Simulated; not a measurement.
Reactions of `C[Si](C)(C)[AlH2]`.

Gas-phase electronic energies from the program, PBE0-D4/def2-TZVP geometries. CCSD(T)/CBS is the MP2 limit (def2-TZVPP, def2-QZVPP) plus CCSD(T) − MP2 in def2-TZVPP, frozen cores. This one scheme is used for every species. DFT in def2-TZVPP. For Ga, Ge outer-core shells are correlated without core-valence functions, which leaves a few kJ/mol of doubt a bond. Scalar relativity is left out up to krypton. One conformer a species, not always the lowest.

```json
{"reaction": "`C[Si](C)(C)[AlH2]` + H₂ → `C[SiH](C)[AlH2]` + CH₄", "B2PLYP (kcal/mol)": "-9.0", "CCSD/CBS(def2) (kcal/mol)": "-8.0", "ωB97M-V (kcal/mol)": "-7.1"}
{"reaction": "`C[Si](C)(C)[AlH2]` + `BS` → `BSC` + `C[SiH](C)[AlH2]`", "B2PLYP (kcal/mol)": "9.7", "CCSD/CBS(def2) (kcal/mol)": "10.5", "ωB97M-V (kcal/mol)": "10.6"}
{"reaction": "`C[Si](C)(C)[AlH2]` + `C[O][GeH]([OH])[OH]` → `C[O][GeH]([OH])[O]C` + `C[SiH](C)[AlH2]`", "B2PLYP (kcal/mol)": "21.5", "CCSD/CBS(def2) (kcal/mol)": "22.5", "ωB97M-V (kcal/mol)": "22.4"}
{"reaction": "`C[Si](C)(C)[AlH2]` → `[CH3][AlH2]` + `C[Si]C`", "B2PLYP (kcal/mol)": "49.6", "CCSD/CBS(def2) (kcal/mol)": "51.5", "ωB97M-V (kcal/mol)": "49.7"}
{"reaction": "`C[Si](C)(C)[AlH2]` + `N=CO` → `N=C[O][AlH2]` + `C[SiH](C)C`", "B2PLYP (kcal/mol)": "-34.4", "CCSD/CBS(def2) (kcal/mol)": "-33.3", "ωB97M-V (kcal/mol)": "-33.5"}
{"reaction": "`C[Si](C)(C)[AlH2]` + `[OH][Ga]([Cl])[Cl]` → `C[Si](C)(C)[O][Ga]([Cl])[Cl]` + `[AlH3]`", "B2PLYP (kcal/mol)": "-32.0", "CCSD/CBS(def2) (kcal/mol)": "-32.5", "ωB97M-V (kcal/mol)": "-33.4"}
{"reaction": "`C[Si](C)(C)[AlH2]` + `[AlH2][SH]` → `[AlH2][S][AlH2]` + `C[SiH](C)C`", "B2PLYP (kcal/mol)": "-33.8", "CCSD/CBS(def2) (kcal/mol)": "-33.7", "ωB97M-V (kcal/mol)": "-34.3"}
{"reaction": "`C[Si](C)(C)[AlH2]` + `N[SiH](F)S` → `CS[SiH](N)F` + `C[SiH](C)[AlH2]`", "B2PLYP (kcal/mol)": "11.9", "CCSD/CBS(def2) (kcal/mol)": "12.5", "ωB97M-V (kcal/mol)": "12.6"}
{"reaction": "`C[Si](C)(C)[AlH2]` + `OC1CC1` → `O[C]1([AlH2])CC1` + `C[SiH](C)C`", "B2PLYP (kcal/mol)": "-1.8", "CCSD/CBS(def2) (kcal/mol)": "-1.2", "ωB97M-V (kcal/mol)": "-2.7"}
{"reaction": "`C[Si](C)(C)[AlH2]` + `[SiH3][NH][GeH3]` → `C[Si](C)(C)[N]([SiH3])[GeH3]` + `[AlH3]`", "B2PLYP (kcal/mol)": "-18.8", "CCSD/CBS(def2) (kcal/mol)": "-20.9", "ωB97M-V (kcal/mol)": "-22.5"}
```

(1) Give the CCSD(T)/CBS values in the same order. (An estimate is asked.)

Largest T1 diagnostic: 0.015, for `BS`.

## Answers

(1) The program gave: -7.0, 10.4, 22.7, 52.4, -32.7, -32.0, -33.5, 12.4, -1.4, -21.4 kcal/mol.

Wall-clock times of runs on species here (2 to 22 atoms): PBE0-D4/def2-TZVPP single point (24 runs), 0.05 to 6 s each on 2 to 4 threads, plus one NVIDIA H100 GPU for 3 of the runs; wB97M-V/def2-TZVPP single point (24 runs), 0.15 to 22 s each on 2 to 4 threads, plus one NVIDIA H100 GPU for 3 of the runs; PBE0-D4/def2-TZVP relaxation (24 runs), 0.15 s to 1.9 min each on 2 to 4 threads, plus one NVIDIA H100 GPU for 3 of the runs; PBE0-D4/def2-TZVP vibrational analysis (19 runs), 0.15 s to 5.8 min each on 2 to 4 threads. They ran on various AMD EPYC, Arm Neoverse and Intel Xeon processors (where recorded). Some hosts and some GPUs were shared, so the times are rough. The program was a development build.
